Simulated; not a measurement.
Relaxation of C₂H₁₀AlNOSi (16 atoms, charge 0, multiplicity 1), to a largest force component of 0.015 eV/Å in at most 40 steps.

Computed with RKS BLYP-D4/STO-3G.

```xyz
16
Properties=species:S:1:pos:R:3
C 0.998 0.737 1.865
N 1.227 0.461 0.455
Si -0.084 -0.613 -0.217
Al 0.835 -1.662 -2.154
C -1.564 0.374 -0.678
O -2.179 0.875 0.500
H 1.798 1.411 2.261
H 0.920 -0.125 2.463
H 0.012 1.382 1.980
H 2.126 -0.079 0.456
H -0.417 -1.647 0.802
H 1.915 -2.771 -1.939
H 0.899 -0.733 -3.463
H -1.281 1.241 -1.292
H -2.270 -0.292 -1.213
H -2.959 1.419 0.218
```

**Question.** Where does it end, and by what steps?

**Answer.** It converged. The force dipped under the threshold on the way, but the program's further checks kept it going. Limits of this set-up: minimal basis. After 23 steps the energy has fallen by 1.161 eV; H13 moved furthest, 1.10 Å.

```
step  energy less start (eV)  largest force component (eV/Å)  accepted
   0                  0.0000                           4.646       yes
   1                 -0.9476                           1.239       yes
   2                 -1.0597                           0.497       yes
   3                 -1.1041                           0.282       yes
   4                 -1.1289                           0.347       yes
   5                 -1.1431                           0.124       yes
   6                 -1.1473                           0.082       yes
   7                 -1.1432                           0.210        no
   8                 -1.1500                           0.042       yes
   9                 -1.1513                           0.064       yes
  10                 -1.1515                           0.127       yes
  11                 -1.1531                           0.132       yes
  12                 -1.1504                           0.150        no
  13                 -1.1555                           0.049       yes
  14                 -1.1572                           0.019       yes
  15                 -1.1580                           0.116       yes
  16                 -1.1591                           0.053       yes
  17                 -1.1599                           0.011       yes
  18                 -1.1602                           0.109       yes
  19                 -1.1607                           0.036       yes
  20                 -1.1610                           0.025       yes
  21                 -1.1612                           0.017       yes
  22                 -1.1613                           0.025       yes
  23                 -1.1613                           0.011       yes
```

```xyz
16
Properties=species:S:1:pos:R:3
C 0.738 0.809 1.851
N 1.297 0.306 0.515
Si 0.079 -0.755 -0.321
Al 0.977 -1.621 -2.276
C -1.393 0.448 -0.599
O -1.917 0.877 0.746
H 1.345 1.669 2.216
H 0.723 0.034 2.658
H -0.322 1.132 1.658
H 2.160 -0.278 0.762
H -0.460 -1.792 0.578
H 2.352 -2.257 -2.267
H 0.192 -1.575 -3.572
H -1.047 1.335 -1.189
H -2.210 -0.032 -1.202
H -2.536 1.677 0.485
```

Time of the run: 2.1 min on 1 thread of Arm Neoverse V1, with other jobs on the host, peak memory 0.18 GiB.
